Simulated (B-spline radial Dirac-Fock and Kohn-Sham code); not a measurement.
**Magnetic form factor of the 4d shell of Hs⁶³⁺**

System: Hs⁶³⁺ in the configuration [Kr] 4d9 (predicted ground configuration).

Input file task.json (cfg lists n, l and occupation; rrms is the nuclear radius in fm):

```json
{"items": [{
  "Z": 108,
  "q": 63,
  "cfg": [[1, 0, 2], [2, 0, 2], [2, 1, 6], [3, 0, 2], [3, 1, 6], [3, 2, 10], [4, 0, 2], [4, 1, 6], [4, 2, 9]],
  "A": 269,
  "rrms": 5.9666,
  "do": ["scatter"],
  "s": [0.0, 0.05, 0.1, 0.15, 0.2, 0.25, 0.3, 0.35, 0.4, 0.45, 0.5, 0.6, 0.7, 0.8, 0.9, 1.0, 1.1, 1.2, 1.4, 1.6, 1.8, 2.0, 2.5, 3.0, 3.5, 4.0, 5.0, 6.0],
  "pz": [0, 0.1, 0.2, 0.3, 0.4, 0.5, 0.6, 0.8, 1.0, 1.2, 1.4, 1.6, 1.8, 2.0, 2.5, 3.0, 4.0, 5.0, 7.0, 10.0, 15.0, 20.0, 30.0, 40.0, 60.0, 100.0],
  "hv_scatter": [1000, 5000, 8047.8, 30000, 100000, 200000, 500000, 1000000]
}]}
```

Launch: `python xray_run.py task.json out`

Method: configuration-average Dirac-Fock orbitals. Computed with a radial finite-basis atomic code. ⟨j_K⟩ is the integral of the 4d radial density with the spherical Bessel function j_K(4πsr), s = sin θ/λ.

| s (Å⁻¹) | ⟨j0⟩ | ⟨j2⟩ | ⟨j4⟩ |
| --- | --- | --- | --- |
| 0 | 1.0000 | 0.0000 | 0.0000 |
| 0.05 | 0.9987 | 0.0005 | 0.0000 |
| 0.1 | 0.9947 | 0.0021 | 0.0000 |
| 0.15 | 0.9880 | 0.0048 | 0.0000 |
| 0.2 | 0.9788 | 0.0084 | 0.0000 |
| 0.25 | 0.9671 | 0.0131 | 0.0001 |
| 0.3 | 0.9529 | 0.0187 | 0.0001 |
| 0.35 | 0.9363 | 0.0252 | 0.0002 |
| 0.4 | 0.9176 | 0.0324 | 0.0004 |
| 0.45 | 0.8967 | 0.0405 | 0.0006 |
| 0.5 | 0.8738 | 0.0492 | 0.0009 |
| 0.6 | 0.8229 | 0.0683 | 0.0019 |
| 0.7 | 0.7660 | 0.0890 | 0.0033 |
| 0.8 | 0.7046 | 0.1105 | 0.0055 |
| 0.9 | 0.6402 | 0.1322 | 0.0084 |
| 1 | 0.5741 | 0.1531 | 0.0121 |
| 1.1 | 0.5080 | 0.1727 | 0.0167 |
| 1.2 | 0.4429 | 0.1904 | 0.0223 |
| 1.4 | 0.3208 | 0.2178 | 0.0359 |
| 1.6 | 0.2152 | 0.2328 | 0.0521 |

Radial moments of the shell: ⟨r²⟩ = 0.07258, ⟨r⁴⟩ = 0.007710, ⟨r⁶⟩ = 0.001072 in powers of bohr.
